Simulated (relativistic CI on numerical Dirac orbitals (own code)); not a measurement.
# Mc7+: what numerical and physical settings do to a radial Dirac CI calculation

Reference input:

```
atom Mc  Z=115  charge=7  electrons=108
nucleus A=290  rms_radius_fm=6.1036
hamiltonian dirac-coulomb  breit=on  qed=on  c_scale=1
orbitals kli  potential=per-configuration
slater_scale 1
correlation none
mixing on
grid step=0.0125 r_max=40.5
scf mixing=0.4 start=green max_iterations=150 tolerance=2e-08 node_fill=0.05
configurations
  [Rn] 5f14 6d6 7s2
  [Rn] 5f14 6d8
  [Rn] 5f14 6d7 7s
  [Rn] 5f14 6d7 7p
  [Rn] 5f14 6d7 7d
end
```

Computed lowest total energy -50785.13088 Ha, first excitation 6861.7 cm⁻¹, 60 SCF steps. Runs with settings changed; * marks those that are bad on purpose (the QED terms keep the true α when c is scaled):

| Changed | Outcome | Lowest level | ΔE (Ha) | First excitation (cm⁻¹) | SCF steps | Message |
| --- | --- | --- | --- | --- | --- | --- |
| grid step 0.008 | converged | 6d8 3F_4 | -0.000264 | 6861.7 | 60 |  |
| Breit term off, QED terms off | converged | 6d8 3F_4 | -151 | 6773.1 | 60 |  |
| speed of light × 0.8, Breit term off | converged | 6d6.7s2 3F_4 | -11800 | 5569.9 | 62 | orbitals of one symmetry overlap by 7.4e-03 |
| QED terms off | converged | 6d8 3F_4 | -62.7 | 6816.7 | 60 |  |
| SCF mixing 0.001 * | converged | 6d8 3F_4 | 2.45e-08 | 6861.7 | 105 |  |
| charge 8 * | refused |  |  |  | 0 | configuration [Rn] 5f14 6d6 7s2 has 108 electrons, the ion has 107 |
